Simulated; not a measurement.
Q: The table gives one normalised radial function P(r) = r R(r) (large component) of Am55+ in [Kr] 4d4 (r in bohr). Method: Dirac Kohn-Sham, relativistic LDA (MacDonald-Vosko exchange, VWN5 correlation), spin-unpolarised, spherical densities, finite nucleus; open shells fill j = l - 1/2 first; Fermi nuclear charge, rms radius 5.9048 fm; computed with a radial shooting solver on a logarithmic mesh with Libxc functionals.

r          P
0.00108   0.0001
0.001217  0.0001
0.001373  0.0002
0.001547  0.0002
0.001745  0.0003
0.001967  0.0005
0.0022    0.0006
0.002481  0.0009
0.002797  0.0013
0.003154  0.0018
0.003556  0.0025
0.004009  0.0035
0.004521  0.0049
0.005097  0.0069
0.005701  0.0093
0.006428  0.0130
0.007247  0.0180
0.008171  0.0248
0.009213  0.0341
0.01039   0.0467
0.01171   0.0637
0.01321   0.0865
0.01477   0.1145
0.01665   0.1536
0.01878   0.2048
0.02117   0.2708
0.02387   0.3551
0.02691   0.4611
0.03035   0.5924
0.03421   0.7520
0.03827   0.9281
0.04315   1.1462
0.04865   1.3924
0.05485   1.6604
0.06185   1.9397
0.06973   2.2147
0.07862   2.4652
0.08864   2.6676
0.09915   2.7915
0.1118    2.8342
0.126     2.7691
0.1421    2.5924
0.1602    2.3143
0.1807    1.9592
0.2037    1.5632
0.2297    1.1674
0.2569    0.8315
0.2896    0.5338
0.3266    0.3123
0.3682    0.1647
0.4151    0.0773
0.4681    0.0318
0.5278    0.0113
0.595     0.0034
0.6656    0.0009
0.7504    0.0002
0.8461    0.0000
0.954     0.0000

Which n and l does it have? It may be an empty orbital.

A: n = 3, l = 2: the number of nodes gives n - l - 1 = 0, the rise at small r points to l (this Dirac orbital starts outside the nucleus as r^gamma with gamma = sqrt((l + 1)^2 - (Z/c)^2) = 2.92; the j = 5/2 orbital of l + 1 starts with the same power, but with a smaller coefficient, and then steepens), and the extent must fit the shell. The curve is that of 3d5/2; the two j differ most near the nucleus, where j = l - 1/2 has the larger amplitude, and in heavy atoms j = l - 1/2 is also the more compact. 3d5/2: eigenvalue -6710.0 eV, 0 radial nodes, <r> = 0.133 bohr, 90 % of the charge inside 0.204 bohr.

The calculation behind this needed 0.09 s (wall time) on one thread (processor not recorded).
